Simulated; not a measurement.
No2+, 100 electrons, occupied as [Rn] 5f14 (the NIST ground configuration). Calculated with a radial shooting solver on a logarithmic mesh with Libxc functionals: scalar-relativistic Kohn-Sham, PBE, spin-polarised, spherical densities, point nucleus; hard spherical wall at 6 bohr.

Normalised radial functions P(r) = r R(r), r in bohr:

```
   r/bohr * 7s (the largest magnitude, 0.663, reaches the edge; | marks zero)
 0.001404                             | *
 0.001888                             | *
 0.002538                             | *
  0.00344                             | *
 0.004625                             | *
 0.006218                             | *
 0.008428                             |*
  0.01133                             *
  0.01523                            *|
  0.02065                           * |
  0.02776                          *  |
  0.03732                          *  |
  0.05058                            *|
    0.068                             |  *
  0.09142                             |    *
   0.1239                             | *
   0.1666                         *   |
    0.224                       *     |
   0.3035                             |*
   0.4081                             |       *
   0.5487                             |    *
   0.7436                     *       |
   0.9998               *             |
    1.344                         *   |
    1.822                             |              *
    2.449                             |                          *
    3.293                             |                         *
    4.463                             |             *
        6                             *
```

7s (empty): eigenvalue -15.799 eV, 6 radial nodes at r = 0.0125, 0.0531, 0.137, 0.298, 0.620, 1.43 bohr, <r> = 2.97 bohr, 90 % of the charge inside 4.14 bohr.

Run time: the calculation behind this took 0.4 s on one thread (processor not recorded).
